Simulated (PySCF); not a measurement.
PySCF input:

```python
from pyscf import gto, scf, dft

mol = gto.M(
    atom='''
    Ga    0.00000000    0.00000000    0.00000000
    F     0.00000000    0.00000000    1.67033866
    F    -0.00000000   -0.00000000   -1.67033866
    ''',
    basis='def2-tzvpd',
    charge=1,
    spin=0,
    verbose=4,
)

mf = dft.RKS(mol, xc='bp86').density_fit(auxbasis='def2-universal-jkfit')
mf.grids.level = 3
mf.conv_tol = 1e-9
mf.max_cycle = 100
mf.max_memory = 1500
mf.kernel()
if not mf.converged:
    mf = mf.newton()
    mf.kernel(mf.make_rdm1())
mf.analyze()
```

**Question.** Predict the final energy.

**Answer.** -2124.60123 Eh (BP86/def2-TZVPD).
